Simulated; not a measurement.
The same path of CH₅FO₃Si (11 atoms, charge 0, multiplicity 1) was run twice with different band settings. The coordinate that changes most is the dihedral O1–Si2–O3–H8.

The calculation used RKS PBE-D4/STO-3G.

Relaxed end points:

```xyz
11
Properties=species:S:1:pos:R:3
O -1.168 -1.205 -0.457
Si -0.238 -0.116 0.480
O 0.607 -0.969 1.721
O -1.007 1.179 1.308
C 0.724 0.706 -0.988
F 0.175 0.049 -2.161
H -0.804 -0.877 -1.402
H 0.635 -1.932 1.344
H -1.234 0.758 2.224
H 0.545 1.806 -1.074
H 1.831 0.544 -0.974
```

```xyz
11
Properties=species:S:1:pos:R:3
O -1.991 -0.303 0.037
Si -0.298 -0.195 0.341
O -0.031 -1.784 0.955
O 0.096 1.039 1.487
C 0.816 0.340 -1.162
F 0.803 -0.546 -2.267
H -2.197 0.591 -0.440
H 0.999 -1.827 1.042
H -0.492 0.792 2.302
H 0.492 1.367 -1.489
H 1.868 0.468 -0.784
```

Common settings: movable images 5; climbing image yes; spring 5.0 eV/Å²; optimiser quadratic models (default); start path IDPP; iteration limit 60; end points relaxed.

| run | force threshold |
| --- | --- |
| 1 | 0.05 eV/Å |
| 2 | 0.5 eV/Å |

(1) What does each run give, and how far can it be trusted?

Answers

(1) Run 1: converged after 36 iterations, highest image 0.325 eV above the first end. The highest image is an end point: on this band no image between the ends rises above it.
Run 2: converged after 2 iterations, highest image 0.400 eV above the first end. The threshold of 0.5 eV/Å is loose, so the images may lie well off the minimum-energy path. The order of the stationary point at the top wasn't checked.
Limits of this set-up: minimal basis.

Wall time of the runs: PBE-D4/STO-3G relaxation (2 runs, 11 atoms), 18 to 60 s each; PBE-D4/STO-3G vibrational analysis, 65 s; PBE-D4/STO-3G path search (2 runs, 11 atoms), 23 s to 3.9 min each. They ran on one thread of Intel Xeon 6975P-C (Granite Rapids). Launch command: `dft run input.yaml --threads 1 --pin off --max-ram 2048MiB --backend cpu --events-out ev --progress --plain --runs-dir out`. This isn't a like-for-like benchmark. The hosts were shared, so the times are rough. The program was a development build.
